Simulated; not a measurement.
All-electron atom: Rn II in [Hg] 6p5. All-electron calculation, scalar-relativistic Kohn-Sham, PBE, spin-polarised, spherical densities, finite nucleus; open shells are filled with parallel spins first (spin-orbit coupling, left out, can overturn this in heavy ions); Fermi nuclear charge, rms radius 5.6915 fm. Program: a radial shooting solver on a logarithmic mesh with Libxc functionals.

Local quantities along the radius. ELF = 1/(1 + alpha^2) is the electron localisation function; alpha = (tau - tau_W)/tau_unif compares the Pauli kinetic energy density with that of the uniform gas (summed over spins); r v_xc is r times the local exchange-correlation potential of spin up (hartree bohr); -r V(r) is the screened charge that the Kohn-Sham potential of spin up presents (atomic units); 4 pi r^2 rho is in e/bohr. tau is taken from the large components.

r (bohr)	ELF	alpha	r v_xc	-r V(r)	4 pi r^2 rho
0.0006806	1.000	0.01973	-0.1354	85.67	9.042
0.000915	1.000	0.02132	-0.1500	85.53	13.80
0.00124	0.999	0.02378	-0.1711	85.33	20.96
0.001681	0.999	0.02759	-0.1998	85.06	31.19
0.00226	0.999	0.03344	-0.2356	84.72	44.71
0.003062	0.998	0.04338	-0.2802	84.24	62.39
0.00415	0.996	0.06107	-0.3316	83.61	82.85
0.00558	0.991	0.09408	-0.3852	82.81	102.5
0.007562	0.973	0.1660	-0.4386	81.73	117.4
0.01017	0.903	0.3282	-0.4821	80.38	121.7
0.01378	0.663	0.7122	-0.5130	78.61	115.1
0.01867	0.374	1.293	-0.5350	76.36	107.6
0.02511	0.374	1.292	-0.5965	73.65	116.6
0.03403	0.623	0.7784	-0.7459	70.27	145.8
0.04575	0.743	0.5888	-0.8679	66.27	165.5
0.062	0.563	0.8816	-0.9021	61.37	148.4
0.08403	0.350	1.362	-0.9158	55.70	130.2
0.113	0.592	0.8297	-1.125	49.59	150.7
0.1531	0.687	0.6756	-1.239	42.75	145.0
0.2075	0.323	1.448	-1.123	35.51	96.91
0.279	0.516	0.9686	-1.330	28.54	101.2
0.3781	0.713	0.6348	-1.500	21.77	99.82
0.5084	0.422	1.171	-1.296	16.14	53.65
0.689	0.423	1.168	-1.238	11.56	32.69
0.9337	0.662	0.7139	-1.306	7.987	24.84
1.255	0.434	1.141	-1.135	5.357	12.80
1.701	0.425	1.163	-1.054	3.620	6.610
2.306	0.699	0.6567	-1.038	2.602	3.739
3.1	0.630	0.7662	-0.8146	1.948	1.399
4.201	0.225	1.857	-0.5552	1.571	0.2554
5.649	0.015	7.980	-0.3617	1.363	0.02081
7.656	0.000	79.98	-0.1207	1.121	0.0004749

On this mesh the ELF has minima near r = 0.022, 0.084, 0.24, 0.59, 1.5 bohr, which separate the shells, and maxima near 0.046 (0.74), 0.13 (0.70), 0.38 (0.71), 0.93 (0.66), 2.7 (0.71).

Self-consistent cycle (total energy in hartree, residual of the potential): 1: -23537.86470, 1e+01; 2: -23545.90893, 6e+00; 3: -23547.14328, 1e+00; 4: -23546.94141, 2e-01; 5: -23546.95017, 4e-02; 6: -23546.95816, 6e-03; 7: -23546.95825, 3e-03; 8: -23546.95824, 7e-04; 9: -23546.95823, 4e-05; 10: -23546.95823, 2e-05; 11: -23546.95823, 3e-06; 12: -23546.95823, 7e-08; 13: -23546.95823, 2e-08.

Time and hardware: the run behind this needed 0.32 s of wall time on one thread (processor not recorded).
